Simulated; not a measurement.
Reactions of C2H6ClFSi (`C[SiH](Cl)CF`).

Gas-phase electronic energies from the program, PBE0-D4/def2-TZVP geometries. CCSD(T)/CBS is the MP2 limit (def2-TZVPP, def2-QZVPP) plus CCSD(T) − MP2 in def2-TZVPP, frozen cores. This one scheme is used for every species. DFT in def2-TZVPP. For Ge outer-core shells are correlated without core-valence functions, which leaves a few kJ/mol of doubt a bond. Scalar relativity is left out up to krypton. Each species was taken in one conformer, which may not be the lowest.

```tsv
reaction	MP2/CBS(def2) (kJ/mol)	PBE0-D4 (kJ/mol)	PBE-D4 (kJ/mol)
`C[SiH](Cl)CF` → `C[SiH2]C(F)Cl`	164	155	147
`C[SiH](Cl)CF` + `BS` → `BS[SiH](C)Cl` + `CF`	-81	-72	-69
`C[SiH](Cl)CF` + `[F][GeH2][Cl]` → `FC[SiH](F)Cl` + `[CH3][GeH2][Cl]`	-72	-63	-59
`C[SiH](Cl)CF` + `[SiH3]CC(Cl)Cl` → `C[SiH]([SiH3])CF` + `ClCC(Cl)Cl`	180	158	150
`C[SiH](Cl)CF` + `CC#COC=S` → `C[SiH](Cl)OC=S` + `CC#CCF`	-209	-189	-179
`C[SiH](Cl)CF` + H₂S → `C[SiH](S)CF` + HCl	41	38	36
`C[SiH](Cl)CF` + H–F → `C[SiH](F)CF` + HCl	-26	-27	-27
`C[SiH](Cl)CF` + H–F → `FC[SiH](F)Cl` + CH₄	-134	-130	-129
`C[SiH](Cl)CF` → `CF` + `C[Si]Cl`	191	185	172
`C[SiH](Cl)CF` + CH₃OH → `COCF` + `C[SiH2]Cl`	20	15	15
```

(1) Give the CCSD(T)/CBS values in the same order. (Estimate.)

Largest T1 diagnostic: 0.016, for `CC#COC=S`.

## Answers

(1) Computed: 158, -72, -71, 168, -203, 41, -32, -135, 177, 17 kJ/mol.

Wall times of runs on species here (2 to 14 atoms): PBE-D4/def2-TZVPP single point (24 runs), 0.2 to 3.7 s each; CCSD(T)/def2-TZVPP single point (24 runs), 0.25 s to 3.9 min each. They ran on 2 to 4 threads of various AMD EPYC, Arm Neoverse and Intel Xeon processors (where recorded). Some hosts were shared, and the program was a development build.
